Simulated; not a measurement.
C2H2F2Ge, SMILES `F[C]1=[CH][GeH]1[F]`, relaxed with RKS PBE-D4/def2-SVP in the Gaussian-basis code of the program from a rough embedded geometry. The force threshold is 0.03 eV/Å; the program also tests the step.

The species carries charge 0 and has multiplicity 1.

Start:

```xyz
7

F     0.410   -0.979   -1.990
C     0.194   -0.240   -0.889
C    -0.209    1.038   -0.384
Ge    0.016   -0.183    0.972
F    -1.327   -1.143    1.409
H    -0.545    2.062   -0.580
H     1.462   -0.556    1.462
```

```json
{"step": "1", "energy (eV)": "-64026.7109", "largest force (eV/Å)": "2.164", "largest move (Å)": "0.000"}
{"step": "2", "energy (eV)": "-64027.4342", "largest force (eV/Å)": "0.845", "largest move (Å)": "0.197"}
{"step": "3", "energy (eV)": "-64027.6987", "largest force (eV/Å)": "0.543", "largest move (Å)": "0.195"}
{"step": "4", "energy (eV)": "-64027.7123", "largest force (eV/Å)": "0.665", "largest move (Å)": "0.160"}
{"step": "5", "energy (eV)": "-64027.7364", "largest force (eV/Å)": "0.158", "largest move (Å)": "0.089"}
{"step": "6", "energy (eV)": "-64027.7379", "largest force (eV/Å)": "0.052", "largest move (Å)": "0.012"}
{"step": "7", "energy (eV)": "-64027.7380", "largest force (eV/Å)": "0.026", "largest move (Å)": "0.005"}
```

End:

```xyz
7

F     0.283   -0.656   -2.251
C     0.156   -0.225   -1.001
C    -0.178    0.960   -0.442
Ge    0.141   -0.394    0.889
F    -1.240   -1.145    1.688
H    -0.468    1.970   -0.774
H     1.306   -0.511    1.892
```

Run time 6.5 s (4 threads of an Arm Neoverse V2 on a shared host); peak host memory 0.14 GiB.
